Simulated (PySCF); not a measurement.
Ligand exchange on a metal centre used in film growth or etching (Zn N(CH3)2-SH). All species are isolated molecules in the gas phase. One relaxed conformer stands for each flexible species; it need not be the lowest.

The HOMO–LUMO gap from two functionals at the same geometries (PBE-D3(BJ)/def2-SVP), both in PySCF: PBE-D3(BJ)/def2-TZVP and TPSSh-D3(BJ)/def2-TZVP. 

```json
[
 {"species": "0 of 2 N(CH3)2 replaced by SH ([Zn(N(CH3)2)2])", "PBE-D3(BJ)/def2-TZVP (eV)": "3.40", "TPSSh-D3(BJ)/def2-TZVP (eV)": "4.46"},
 {"species": "1 of 2 N(CH3)2 replaced by SH ([Zn(N(CH3)2)(SH)])", "PBE-D3(BJ)/def2-TZVP (eV)": "3.25", "TPSSh-D3(BJ)/def2-TZVP (eV)": "4.30"},
 {"species": "2 of 2 N(CH3)2 replaced by SH", "PBE-D3(BJ)/def2-TZVP (eV)": "4.41", "TPSSh-D3(BJ)/def2-TZVP (eV)": "5.46"}
]
```

Over these rows, drawn at random from the members with no instability flagged (it was tested for open shells, ions and some series alone), PBE minus TPSSh-D3(BJ): mean -1.06 eV, from -1.07 eV to -1.05 eV.
